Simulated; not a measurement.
Consider the redistribution: `CO[SiH](O)[GeH2][OH]` + `[GaH2][SeH]` → `[OH][GeH2][SeH]` + `CO[SiH](O)[GaH2]`.

Program: an electronic-structure code. Geometries: PBE0-D4/def2-TZVP. ΔE: electronic, gas phase. CCSD(T)/CBS is the MP2 limit (def2-TZVPP, def2-QZVPP) plus CCSD(T) − MP2 in def2-TZVPP, frozen cores. Functionals use def2-TZVPP. For Ga, Ge, Se outer-core shells are correlated without core-valence functions, which leaves a few kJ/mol of doubt a bond. Scalar relativity is left out up to krypton. Each species was taken in one conformer, which may not be the lowest.

```json
{"level": "PBE-D4", "ΔE (kJ/mol)": "58.1", "difference from CCSD(T)/CBS": "-4.0"}
{"level": "r2SCAN-D4", "ΔE (kJ/mol)": "63.1", "difference from CCSD(T)/CBS": "1.0"}
{"level": "PBE0-D4", "ΔE (kJ/mol)": "58.8", "difference from CCSD(T)/CBS": "-3.3"}
{"level": "ωB97X-V", "ΔE (kJ/mol)": "59.5", "difference from CCSD(T)/CBS": "-2.6"}
{"level": "ωB97M-V", "ΔE (kJ/mol)": "60.4", "difference from CCSD(T)/CBS": "-1.7"}
{"level": "B2PLYP", "ΔE (kJ/mol)": "60.9", "difference from CCSD(T)/CBS": "-1.2"}
{"level": "PBE", "ΔE (kJ/mol)": "58.3", "difference from CCSD(T)/CBS": "-3.8"}
{"level": "HF/def2-TZVPP", "ΔE (kJ/mol)": "58.2", "difference from CCSD(T)/CBS": "-3.9"}
{"level": "MP2/def2-TZVPP", "ΔE (kJ/mol)": "61.4", "difference from CCSD(T)/CBS": "-0.7"}
{"level": "SCS-MP2/def2-TZVPP", "ΔE (kJ/mol)": "59.1", "difference from CCSD(T)/CBS": "-3.0"}
{"level": "CCSD/def2-TZVPP", "ΔE (kJ/mol)": "59.9", "difference from CCSD(T)/CBS": "-2.2"}
{"level": "CCSD(T)/def2-TZVPP", "ΔE (kJ/mol)": "60.5", "difference from CCSD(T)/CBS": "-1.6"}
{"level": "HF/def2-QZVPP", "ΔE (kJ/mol)": "57.2", "difference from CCSD(T)/CBS": "-4.9"}
{"level": "SCS-MP2/def2-QZVPP", "ΔE (kJ/mol)": "59.6", "difference from CCSD(T)/CBS": "-2.5"}
{"level": "HF/CBS(def2)", "ΔE (kJ/mol)": "57.1", "difference from CCSD(T)/CBS": "-5.0"}
{"level": "MP2/CBS(def2)", "ΔE (kJ/mol)": "63.0", "difference from CCSD(T)/CBS": "0.9"}
{"level": "CCSD(T)/CBS", "ΔE (kJ/mol)": "62.1", "difference from CCSD(T)/CBS": "0"}
```

Largest T1 diagnostic among the species: 0.013.

CCSD(T)/CBS has its own doubt, a few kJ/mol and more with outer-core shells, so smaller differences from it don't rank the levels.

Wall times of runs on species here (5 to 14 atoms): PBE-D4/def2-TZVPP single point (4 runs), 1.6 to 9 s each on 2 threads, plus one NVIDIA H100 GPU for 2 of the runs; wB97X-V/def2-TZVPP single point (4 runs), 5.5 to 12 s each on 2 threads, plus one NVIDIA H100 GPU for 2 of the runs; B97M-V/def2-TZVPP single point (3 runs), 6.5 to 15 s each on 2 threads, plus one NVIDIA H100 GPU for one of the runs; PBE0-D4/def2-TZVP vibrational analysis (3 runs), 51 s to 2.4 min each on 2 threads, plus one NVIDIA H100 GPU for one of the runs. They ran on AMD EPYC 7R13 or Arm Neoverse V1 (where recorded). Some hosts and some GPUs were shared, so the times are rough. The program was a development build.
